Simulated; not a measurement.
Reaction (formal exchange of groups at the Si–F bond): `F[SiH2][GaH2]` + `CCCCl` → `ClC[SiH2][GaH2]` + `CCF`

Computed with an electronic-structure code on PBE0-D4/def2-TZVP structures; ΔE is electronic, products minus reactants. CBS: MP2 limit from def2 TZ/QZ plus the TZ coupled-cluster correction, frozen cores. Functionals use def2-TZVPP. HSE06 is defined as in plane-wave codes. For Ga outer-core shells are correlated without core-valence functions, which leaves a few kJ/mol of doubt a bond. Scalar relativity is left out up to krypton. Each species was taken in one conformer, which may not be the lowest. Close contacts that the SMILES don't draw, and that count in the energies: Ga···Cl 2.76 Å in `ClC[SiH2][GaH2]`.

```tsv
level	ΔE (kJ/mol)	difference from CCSD(T)/CBS
PBE-D4	145.5	-19.1
revPBE-D4	147.2	-17.4
BLYP-D4	154.0	-10.6
r2SCAN-D4	155.6	-9.0
PBE0-D4	152.1	-12.5
HSE06-D4	151.8	-12.8
BHLYP-D4	164.5	-0.1
ωB97M-V	157.6	-7.0
revPBE	151.5	-13.1
BLYP	160.8	-3.8
HF/def2-SVP	158.6	-6.0
CCSD/def2-SVP	151.5	-13.1
HF/def2-TZVPP	181.1	16.5
CCSD/def2-TZVPP	166.7	2.1
SCS-MP2/def2-QZVPP	173.4	8.8
MP2/CBS(def2)	172.3	7.7
CCSD(T)/CBS	164.6	0
```

Largest T1 diagnostic among the species: 0.013.

The D4 term adds −5.9 kJ/mol with B3LYP and −3.0 kJ/mol with PBE0; it sums over pairs of atoms, weighted by their polarisabilities, and B3LYP, whose exchange is more repulsive, gets the larger term. From PBE to PBE0 (25 % exact exchange), in def2-TZVPP and without D4, ΔE moves by +6.2 kJ/mol.

B3LYP here is the variant with VWN-RPA as its local correlation; programs differ in this.

CCSD(T)/CBS has its own doubt, a few kJ/mol and more with outer-core shells, so smaller differences from it don't rank the levels.

Wall-clock times of runs on species here (7 to 11 atoms): BLYP-D4/def2-TZVPP single point (4 runs), 0.9 to 3 s each; BHLYP-D4/def2-TZVPP single point (4 runs), 1.4 to 4.1 s each; wB97M-V/def2-TZVPP single point (4 runs), 4.7 to 17 s each; PBE0-D4/def2-TZVP vibrational analysis (4 runs), 30 s to 3.3 min each. They ran on 2 to 4 threads of Arm Neoverse V1 or Intel Xeon 6975P-C (where recorded). Some hosts were shared, so the times are rough. The program was a development build.
